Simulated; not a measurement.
An input meant for BTBT, `c1ccc2c(c1)sc1c3ccccc3sc21` (charge 0, singlet).

```yaml
crystal:
  periodic: [false, false, false]
  atoms:
    - {symbol: C, position_ang: [-4.306971, 1.066305, 0.657358]}
    - {symbol: C, position_ang: [-4.225271, 0.254162, -0.495957]}
    - {symbol: C, position_ang: [-2.993888, -0.230598, -0.942530]}
    - {symbol: C, position_ang: [-1.817752, 0.096187, -0.231695]}
    - {symbol: C, position_ang: [-1.917495, 0.920435, 0.934975]}
    - {symbol: C, position_ang: [-3.157089, 1.405491, 1.380652]}
    - {symbol: S, position_ang: [-0.352351, 1.223079, 1.690386]}
    - {symbol: C, position_ang: [0.448018, 0.259837, 0.466322]}
    - {symbol: C, position_ang: [1.817685, -0.096640, 0.231994]}
    - {symbol: C, position_ang: [2.993848, 0.230428, 0.942640]}
    - {symbol: C, position_ang: [4.225331, -0.253758, 0.495683]}
    - {symbol: C, position_ang: [4.307034, -1.065945, -0.657590]}
    - {symbol: C, position_ang: [3.157110, -1.405417, -1.380702]}
    - {symbol: C, position_ang: [1.917462, -0.920724, -0.934790]}
    - {symbol: S, position_ang: [0.352297, -1.223630, -1.690022]}
    - {symbol: C, position_ang: [-0.448111, -0.260489, -0.465892]}
    - {symbol: H, position_ang: [-5.285572, 1.439262, 0.994967]}
    - {symbol: H, position_ang: [-5.142360, 0.000724, -1.048450]}
    - {symbol: H, position_ang: [-2.930247, -0.863405, -1.840676]}
    - {symbol: H, position_ang: [-3.222285, 2.038001, 2.278179]}
    - {symbol: H, position_ang: [2.930168, 0.863028, 1.840930]}
    - {symbol: H, position_ang: [5.142457, 0.000184, 1.047890]}
    - {symbol: H, position_ang: [5.285632, -1.438813, -0.995318]}
    - {symbol: H, position_ang: [3.222371, -2.037724, -2.278367]}
basis:
  gaussian: {orbitals: 6-31G}
magnetization: {spin_polarized: true, initial_magnetization: 0}
hamiltonian: {xc: {name: wB97X-D}, dispersion: d3bjatm}
accuracy: high
scf: {lower_state_search: full}
output: {forces: true}
```

```sh
$ dft run in.yaml --threads 4 --pin off --events-out ev --progress --plain --max-ram 6963MiB
```

Output, abridged:

```
Error: YAML parse error: error: line 31 column 19: hamiltonian.xc: no functional is named "wB97X-D"; the names, which are not case-sensitive, are SVWN5, SPW92, PBE, PBE0, PBEsol, revPBE, revPBE0, RPBE, rPW86-PBE, HSE06, wPBEh, LC-wPBE, HISS, HF, BLYP, B3LYP, B3LYP5, BHLYP, CAM-B3LYP, r2SCAN, r2SCANh, r2SCAN0, r2SCAN50, B97, wB97, wB97X, wB97X-V, B97M-V, wB97M-V, B2PLYP, B2GP-PLYP, PBE0-DH, PBE-QIDH
29 |   gaussian: {orbitals: 6-31G}
30 | magnetization: {spin_polarized: true, initial_magnetization: 0}
31 | hamiltonian: {xc: {name: wB97X-D}, dispersion: d3bjatm}
32 | accuracy: high
33 | scf: {lower_state_search: full}
```

(1) What is wrong with this run?

Answers

(1) The method's name isn't one that the program takes here. The program refused the input.

Timing: the calculation behind this (24 atoms in its input) lasted 0.05 s of wall time on 4 threads of Arm Neoverse V1. The host was shared, and the program was a development build.
